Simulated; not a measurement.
Reactions of CH$_{6}$Al$_{2}$ (`[AlH2][CH2][AlH2]`).

Isolated molecules relaxed with PBE0-D4/def2-TZVP; ΔE leaves out vibrations. CCSD(T)/CBS is the MP2 limit (def2-TZVPP, def2-QZVPP) plus CCSD(T) − MP2 in def2-TZVPP, frozen cores. This one scheme is used for every species. Functionals use def2-TZVPP. Each species was taken in one conformer, which may not be the lowest. Close contacts that the SMILES don't draw, and that count in the energies: H···Al 2.01 Å in `[AlH2][S][AlH][SiH3]`.

| reaction | CCSD(T)/CBS(def2) (kcal/mol) |
| --- | --- |
| `[AlH2][CH2][AlH2]` + `N=CO` → `O/C=N/[CH2][AlH2]` + `[AlH3]` | 26.8 |
| `[AlH2][CH2][AlH2]` + `[SiH3][AlH][SH]` → `[AlH2][S][AlH][SiH3]` + `[CH3][AlH2]` | -24.9 |
| `[AlH2][CH2][AlH2]` + CH₃OH → `CO[CH2][AlH2]` + `[AlH3]` | ? |
| `[AlH2][CH2][AlH2]` + `CC(O)O` → `CC(O)[O][AlH2]` + `[CH3][AlH2]` | -25.9 |

Question: Fill in the missing values. (An estimate is asked.)

Answer: Computed: `[AlH2][CH2][AlH2]` + CH₃OH → `CO[CH2][AlH2]` + `[AlH3]`: +31.4 kcal/mol.

Largest T1 diagnostic: 0.014, for `N=CO`.

Wall-clock times of runs on species here: CCSD(T)/def2-QZVPP single point (4 runs), 4.9 s to 9.2 min each. They ran on 2 threads of Arm Neoverse V2 (where recorded). Some shared hosts; development build.
